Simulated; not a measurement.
Born–Oppenheimer molecular dynamics of C3H6LiO (11 atoms, charge 1, multiplicity 1). It starts from a relaxed structure.

Method: UKS revPBE/STO-3G.

```json
{
 "ensemble": "NVE (velocity Verlet)",
 "time step": "0.5 fs",
 "steps asked": "333",
 "starting velocities drawn for": "500 K",
 "masses": "H 3.016 u",
 "seed": "736215"
}
```

First frame:

```xyz
11
Properties=species:S:1:pos:R:3
Li -1.589 -0.278 -2.796
C 0.542 -1.257 0.375
C -0.146 -0.025 -0.259
C -0.066 1.341 0.463
O -0.783 -0.137 -1.381
H 0.433 -2.153 -0.269
H 1.621 -1.029 0.535
H 0.088 -1.449 1.374
H -0.626 2.121 -0.093
H -0.477 1.233 1.492
H 1.004 1.635 0.558
```

(1) How far do the bonds stretch over the last three quarters of this one trajectory? (Pairs bonded in most of those frames.)

Answers

(1) 
```json
{"bond": "Li1–O5", "mean (Å)": "1.636", "spread (Å)": "0.027", "shortest": "1.58", "longest": "1.68"}
{"bond": "C2–C3", "mean (Å)": "1.548", "spread (Å)": "0.022", "shortest": "1.50", "longest": "1.60"}
{"bond": "C2–H6", "mean (Å)": "1.112", "spread (Å)": "0.025", "shortest": "1.06", "longest": "1.16"}
{"bond": "C2–H7", "mean (Å)": "1.118", "spread (Å)": "0.028", "shortest": "1.06", "longest": "1.17"}
{"bond": "C2–H8", "mean (Å)": "1.121", "spread (Å)": "0.040", "shortest": "1.05", "longest": "1.19"}
{"bond": "C3–C4", "mean (Å)": "1.553", "spread (Å)": "0.020", "shortest": "1.51", "longest": "1.60"}
{"bond": "C3–O5", "mean (Å)": "1.297", "spread (Å)": "0.029", "shortest": "1.25", "longest": "1.34"}
{"bond": "C4–H9", "mean (Å)": "1.114", "spread (Å)": "0.023", "shortest": "1.07", "longest": "1.16"}
{"bond": "C4–H10", "mean (Å)": "1.120", "spread (Å)": "0.032", "shortest": "1.06", "longest": "1.18"}
{"bond": "C4–H11", "mean (Å)": "1.111", "spread (Å)": "0.026", "shortest": "1.06", "longest": "1.16"}
```

Mean temperature of the second half: 248 K. The conserved energy stayed within 0.24 meV per atom of its start (net change 0.14 meV per atom), so the integration is sound. The temperature averaged 0.50 of the 500 K drawn at the start: a run that starts near a minimum puts about half its kinetic energy into the potential. A run of 0.17 ps of so small a system gives no equilibrium averages. Limits of this set-up: minimal basis, the dipole of an ion depends on the origin.

Time of the run: 13 min on 1 thread of Arm Neoverse V2, on a shared host, peak memory 0.12 GiB.
